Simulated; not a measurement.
Input:

Input:
```yaml
crystal:
  periodic: [false, false, false]
  atoms:
    - {symbol: In, position_ang: [0.81474961, 0.36302388, 0.93710389]}
    - {symbol: O, position_ang: [1.48529961, 0.56330998, -1.15225453]}
    - {symbol: H, position_ang: [0.73840920, 0.24140853, -1.65466484]}
    - {symbol: O, position_ang: [-1.23616049, -0.48999881, 0.53886247]}
    - {symbol: H, position_ang: [-1.75925664, -0.67115379, 1.31900607]}
basis:
  gaussian:
    orbitals: def2-TZVP
hamiltonian:
  xc: b3lyp
  dispersion: d3bj
total_charge: -1
relax: {f_tol: 0.002, max_steps: 150}
```

Task: Predict the final energy.

Result: -342.02485 Eh (B3LYP-D3(BJ)/def2-TZVP). The basis has 124 functions. The run takes about 28 core-seconds (a rough figure).
